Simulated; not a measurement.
Species: neutral fermium. Configuration: [Rn] 5f(5/2: 6, 7/2: 6) 7s1 7p(1/2: 1, 3/2: 0) (not the ground configuration).

Method: Dirac Kohn-Sham, BLYP, spin-unpolarised, spherical densities, finite nucleus; Fermi nuclear charge, rms radius 5.89 fm (estimated from 0.836 A^(1/3) + 0.57 fm); computed with a radial shooting solver on a logarithmic mesh with Libxc functionals.

Energy parts (Ry):
part                        energy
total                  -69765.1163
kinetic                 89789.4177
electron-nucleus      -184141.3952
Hartree                 25711.4906
exchange-correlation    -1124.6293

Orbitals (lengths in bohr, moments of r in powers of bohr; r(90%) holds 90 % of the orbital's charge):
[
 {"orbital": "1s1/2", "occ.": "2", "eigenvalue (Ry)": "-10447.73", "r(90%)": "0.0225", "<1/r>": "143.4", "small-component weight": "1.55e-01"},
 {"orbital": "2s1/2", "occ.": "2", "eigenvalue (Ry)": "-2015.994", "r(90%)": "0.0789", "<1/r>": "37.03", "small-component weight": "3.72e-02"},
 {"orbital": "2p1/2", "occ.": "2", "eigenvalue (Ry)": "-1952.873", "r(90%)": "0.0677", "<1/r>": "37.10", "small-component weight": "3.75e-02"},
 {"orbital": "2p3/2", "occ.": "4", "eigenvalue (Ry)": "-1523.090", "r(90%)": "0.0828", "<1/r>": "25.12", "small-component weight": "3.05e-02"},
 {"orbital": "3s1/2", "occ.": "2", "eigenvalue (Ry)": "-521.9896", "r(90%)": "0.192", "<1/r>": "13.32", "small-component weight": "1.29e-02"},
 {"orbital": "3p1/2", "occ.": "2", "eigenvalue (Ry)": "-492.3927", "r(90%)": "0.184", "<1/r>": "13.26", "small-component weight": "1.29e-02"},
 {"orbital": "3p3/2", "occ.": "4", "eigenvalue (Ry)": "-391.2253", "r(90%)": "0.212", "<1/r>": "10.07", "small-component weight": "1.09e-02"},
 {"orbital": "3d3/2", "occ.": "4", "eigenvalue (Ry)": "-344.5195", "r(90%)": "0.188", "<1/r>": "9.978", "small-component weight": "1.07e-02"},
 {"orbital": "3d5/2", "occ.": "6", "eigenvalue (Ry)": "-325.0783", "r(90%)": "0.196", "<1/r>": "9.397", "small-component weight": "1.03e-02"},
 {"orbital": "4s1/2", "occ.": "2", "eigenvalue (Ry)": "-139.1088", "r(90%)": "0.400", "<1/r>": "5.717", "small-component weight": "4.85e-03"},
 {"orbital": "4p1/2", "occ.": "2", "eigenvalue (Ry)": "-125.2766", "r(90%)": "0.400", "<1/r>": "5.614", "small-component weight": "4.75e-03"},
 {"orbital": "4p3/2", "occ.": "4", "eigenvalue (Ry)": "-97.81420", "r(90%)": "0.454", "<1/r>": "4.524", "small-component weight": "3.95e-03"},
 {"orbital": "4d3/2", "occ.": "4", "eigenvalue (Ry)": "-75.93755", "r(90%)": "0.456", "<1/r>": "4.351", "small-component weight": "3.74e-03"},
 {"orbital": "4d5/2", "occ.": "6", "eigenvalue (Ry)": "-71.06190", "r(90%)": "0.471", "<1/r>": "4.146", "small-component weight": "3.55e-03"},
 {"orbital": "4f5/2", "occ.": "6", "eigenvalue (Ry)": "-42.22902", "r(90%)": "0.464", "<1/r>": "3.908", "small-component weight": "3.21e-03"},
 {"orbital": "4f7/2", "occ.": "8", "eigenvalue (Ry)": "-40.87488", "r(90%)": "0.472", "<1/r>": "3.832", "small-component weight": "3.13e-03"},
 {"orbital": "5s1/2", "occ.": "2", "eigenvalue (Ry)": "-31.92660", "r(90%)": "0.800", "<1/r>": "2.597", "small-component weight": "1.69e-03"},
 {"orbital": "5p1/2", "occ.": "2", "eigenvalue (Ry)": "-26.19660", "r(90%)": "0.830", "<1/r>": "2.486", "small-component weight": "1.58e-03"},
 {"orbital": "5p3/2", "occ.": "4", "eigenvalue (Ry)": "-19.07833", "r(90%)": "0.946", "<1/r>": "2.067", "small-component weight": "1.28e-03"},
 {"orbital": "5d3/2", "occ.": "4", "eigenvalue (Ry)": "-10.68313", "r(90%)": "1.06", "<1/r>": "1.848", "small-component weight": "1.06e-03"},
 {"orbital": "5d5/2", "occ.": "6", "eigenvalue (Ry)": "-9.63120", "r(90%)": "1.10", "<1/r>": "1.764", "small-component weight": "9.92e-04"},
 {"orbital": "5f5/2", "occ.": "6", "eigenvalue (Ry)": "-0.51086", "r(90%)": "1.79", "<1/r>": "1.227", "small-component weight": "5.19e-04"},
 {"orbital": "5f7/2", "occ.": "6", "eigenvalue (Ry)": "-0.36735", "r(90%)": "1.89", "<1/r>": "1.182", "small-component weight": "4.87e-04"},
 {"orbital": "6s1/2", "occ.": "2", "eigenvalue (Ry)": "-4.44809", "r(90%)": "1.79", "<1/r>": "1.074", "small-component weight": "4.03e-04"},
 {"orbital": "6p1/2", "occ.": "2", "eigenvalue (Ry)": "-2.75084", "r(90%)": "2.03", "<1/r>": "0.9497", "small-component weight": "3.20e-04"},
 {"orbital": "6p3/2", "occ.": "4", "eigenvalue (Ry)": "-1.67845", "r(90%)": "2.48", "<1/r>": "0.7610", "small-component weight": "2.16e-04"},
 {"orbital": "7s1/2", "occ.": "1", "eigenvalue (Ry)": "-0.35175", "r(90%)": "5.54", "<1/r>": "0.3362", "small-component weight": "4.01e-05"},
 {"orbital": "7p1/2", "occ.": "1", "eigenvalue (Ry)": "-0.13181", "r(90%)": "7.88", "<1/r>": "0.2423", "small-component weight": "1.93e-05"},
 {"orbital": "7p3/2", "occ.": "0", "eigenvalue (Ry)": "-0.08158", "r(90%)": "9.83", "<1/r>": "0.1931", "small-component weight": "1.23e-05"}
]

The highest occupied level is 7p1/2 at -1.793 eV. The density falls to 0.001 e/bohr^3 at r = 5.15 bohr. Summed over all electrons, <r^2> = 100.8 bohr^2, which gives a Langevin (diamagnetic) susceptibility term of -79.8 x 10^-6 cm^3/mol. The electron density at the nucleus is 1.218e+07 e/bohr^3.

The run behind this took 0.31 s on one thread (processor not recorded).
